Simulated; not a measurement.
The numbers below are computed, except where a source is named.
All-electron atom: Tl in [Xe] 4f14 5d10 6s1.5 6p1 5f0.5 (fractional occupations, a model configuration). Code: a radial shooting solver on a logarithmic mesh with Libxc functionals. Model: Dirac Kohn-Sham, PBE, spin-unpolarised, spherical densities, finite nucleus; open shells fill j = l - 1/2 first; Fermi nuclear charge, rms radius 5.4759 fm.

Spin-orbit splittings of the eigenvalues, e(l+1/2) - e(l-1/2), with zeta = 2 splitting/(2l+1) and mean radii in bohr:

shell  occ.  splitting (eV)  zeta (eV)  <r> j=l-1/2  <r> j=l+1/2
2p        6            2065       1377      0.05589      0.06468
3p        6           459.2      306.1       0.1674       0.1835
3d       10           98.07      39.23       0.1595       0.1644
4p        6           111.6      74.42       0.3931       0.4274
4d       10           20.83      8.332       0.4333       0.4445
4f       14           4.599      1.314       0.4645       0.4710
5p        6           20.21      13.47       0.9419        1.036
5d       10           2.208     0.8831        1.353        1.409

Empty levels of this run are not shown, since the potential may be unsettled where no density lies.

The run behind this needed 0.59 s (wall time) on one thread (processor not recorded).
